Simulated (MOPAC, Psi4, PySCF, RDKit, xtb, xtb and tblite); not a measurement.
Two geometries of SMILES FC(F)(F)C[SiH2][Si](F)(F)F (C₂H₄F₆Si₂), relaxed at GFN2-xTB with one dihedral held; other torsions can differ between them too.

Structure A

```
14

F     -2.7328     0.7594     0.2596
C     -2.1048     0.0660    -0.7070
F     -2.4652    -1.2177    -0.5380
F     -2.6548     0.4597    -1.8667
C     -0.6191     0.2480    -0.6606
Si     0.0201    -0.2642     1.0793
Si     1.8861    -1.5600     0.8547
F      1.7691    -3.0547     1.3758
F      2.4895    -1.7527    -0.6051
F      3.1315    -1.0143     1.6758
H     -0.1966    -0.3505    -1.4684
H     -0.4111     1.2948    -0.8783
H     -1.0283    -1.0051     1.7879
H      0.2918     0.9829     1.8063
```

Structure B

```
14

F     -2.5098     0.9577     0.5308
C     -2.1999     0.0467    -0.4094
F     -2.5724    -1.1432     0.0904
F     -3.0174     0.2887    -1.4469
C     -0.7480     0.0807    -0.7723
Si     0.2846    -0.1330     0.8276
Si     2.4331    -0.6415     0.2527
F      2.6882    -1.9376    -0.6315
F      3.2595     0.4610    -0.5406
F      3.3406    -0.9025     1.5286
H     -0.5758    -0.7140    -1.4988
H     -0.5514     1.0332    -1.2644
H     -0.3066    -1.2172     1.6203
H      0.1998     1.1287     1.5738
```

Problem. Which is lower in energy at the level B3LYP-D3(BJ)/def2-SVP // GFN2-xTB run with Psi4, and by how much?

Solution. B is lower, by 0.91 kcal/mol (dihedral C2–C5–Si6–Si7: 135° in A, 165° in B).

E(B) − E(A) in kcal/mol at the other levels, on the same two geometries: GFN2-xTB (xtb and tblite) -1.02; MMFF94 // GFN2-xTB (RDKit) -1.36; B3LYP/def2-SVP // GFN2-xTB (Psi4) -0.93; PBE/def2-SVP // GFN2-xTB (Psi4) -0.94; PBE-D3(BJ)/def2-SVP // GFN2-xTB (Psi4) -0.93; UFF // GFN2-xTB (RDKit) -2.15; PM6, restricted, heats of formation // GFN2-xTB (MOPAC) -0.78; AM1, restricted, heats of formation // GFN2-xTB (MOPAC) -0.08; GFN1-xTB // GFN2-xTB (xtb) -1.06; restricted B3LYP/6-31G*, spherical d, density fitting // GFN2-xTB (PySCF) -0.93; restricted Hartree-Fock/6-31G*, spherical d, density fitting // GFN2-xTB (PySCF) -0.91; restricted MP2 (frozen core)/3-21G // GFN2-xTB (PySCF) -0.57; restricted B3LYP/3-21G, density fitting // GFN2-xTB (PySCF) -0.61.

MMFF94 has few fitted parameters for silicon.
